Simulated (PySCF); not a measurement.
## Computed structure and properties of PbCl2(NH3)

System: PbCl2(NH3) (singlet); start: template (Cs). Method: PySCF 2.14.0, RKS PBE, Pb def2-SVP with ECP60, Cl def2-SVP, N def2-SVP, H def2-SVP; non-relativistic Hamiltonian with scalar-relativistic core potentials where named; density fitting; no spin-orbit coupling.

Input of the relaxation:

```python
mol = gto.M(atom='''
Pb    -0.07991    -0.13840     0.00000
Cl     2.51479    -0.13840     0.00000
Cl    -1.37721     2.10870     0.00000
N     -1.32493    -2.29479     0.00000
H     -1.52390    -2.63941     0.93920
H     -2.22830    -2.23276    -0.46960
H     -0.81954    -3.04613    -0.46960''',
    basis={'Pb': 'def2-SVP', 'Cl': 'def2-SVP', 'N': 'def2-SVP', 'H': 'def2-SVP'},
    ecp={'Pb': 'def2-SVP'},
    charge=0, spin=0)
mf = dft.RKS(mol, xc='PBE')
mf.grids.atom_grid = (50, 194)
mf = mf.density_fit()  # fitting sets: Pb def2-universal-JKFIT, Cl def2-universal-JKFIT, N def2-universal-JKFIT, H def2-universal-JKFIT
mf.conv_tol = 1e-08; mf.max_cycle = 55
mf.kernel(dm0)  # dm0: converged density of the start geometry
# quasi-Newton relaxation in Cartesian coordinates to a largest gradient under 0.00045 Eh/bohr, steps kept in the point group
```

Run from Python with OMP_NUM_THREADS=2; the lines above give its settings. Where DIIS fails, smearing, a level shift and second-order steps follow.
It took 69 s on 2 threads of Arm Neoverse V1, with other jobs on the host, from the converged density of the start.

Course of the relaxation:

| step | energy above end (eV) | largest force component within the symmetry (eV/Å) |
| --- | --- | --- |
| 0 | 1.1971 | 1.423 |
| 1 | 1.0384 | 0.866 |
| 2 | 0.9212 | 0.337 |
| 3 | 0.8496 | 0.146 |
| 4 | 0.7582 | 0.256 |
| 5 | 0.7322 | 0.669 |
| 6 | 0.6870 | 0.159 |
| 7 | 0.6588 | 0.157 |
| 20 | 0.0015 | 0.127 |
| 21 | 0.0006 | 0.119 |
| 22 | 0.0003 | 0.030 |
| 23 | 0.0001 | 0.023 |
| 24 | 0.0000 | 0.015 |
| 25 | 0.0000 | 0.003 |
(The steps between are left out.)

Relaxed geometry (Cs):

```xyz
7

Pb   -0.0036   -0.0062    1.1372
Cl    1.8082   -0.8146   -0.4809
Cl   -1.6096    1.1587   -0.4809
N    -1.1635   -2.0152    0.1375
H    -1.6175   -2.8015    0.6196
H    -1.8494   -1.5338   -0.4662
H    -0.4037   -2.3685   -0.4662
```

```
     contact      Å
Pb1–Cl2 (Cl)  2.560
Pb1–Cl3 (Cl)  2.560
Pb1–N4 (NH3)  2.526
```

On the finer grid (75, 302):

- HOMO: -6.13 eV
- LUMO: -2.02 eV
- Dipole about the centre of mass: 5.37 D
- Set of Mulliken populations of Pb1 outside the core potential: s 3.92, p 7.37, d 10.14
- D3(BJ) dispersion energy (not in the energies): -0.194 eV

```tsv
atom	Mulliken (e)	Löwdin (e)	spin (e)
Pb1	0.57	0.23	0.00
Cl2	-0.39	-0.23	0.00
Cl3	-0.39	-0.23	0.00
N4	-0.22	-0.01	0.00
H5	0.14	0.09	0.00
H6	0.14	0.08	0.00
H7	0.14	0.08	0.00
```

On the grid (50, 194), as all that follows. Harmonic modes: a minimum; lowest 91 cm⁻¹ (negative: unstable), highest 3517 cm⁻¹, zero-point energy 1.046 eV.

Taking off one Cl (charge -1, singlet; the rest: singlet) in vacuum, both parts rigid, costs 7.81 eV; the small basis without counterpoise inflates it. Most of it is the attraction of opposite charges; other ways to part are cheaper, and one spin state was tried for the rest.

Rigid scan of Cl along the line from its metal, all other atoms held (where the atom bridges, its other bond changes as well):

(distance to Cl2 (Å), energy (eV)): (2.26, 0.624), (2.36, 0.242), (2.46, 0.053), (2.56, 0.000), (2.66, 0.040), (2.76, 0.141), (2.96, 0.451), (3.26, 1.007), (3.66, 1.710), (4.16, 2.409)

Taking off one NH3 (charge 0, singlet; the rest: singlet) in vacuum, both parts rigid, costs 1.18 eV; the small basis without counterpoise inflates it.

Rigid scan of NH3 along the line from its metal, all other atoms held (where the atom bridges, its other bond changes as well):

```csv
distance to N4 (Å),energy (eV)
2.23,0.316
2.33,0.120
2.43,0.026
2.53,0.000
2.63,0.019
2.73,0.066
2.93,0.203
3.23,0.426
3.63,0.672
4.13,0.883
```

One start shape was tried, so this needn't be the lowest isomer.
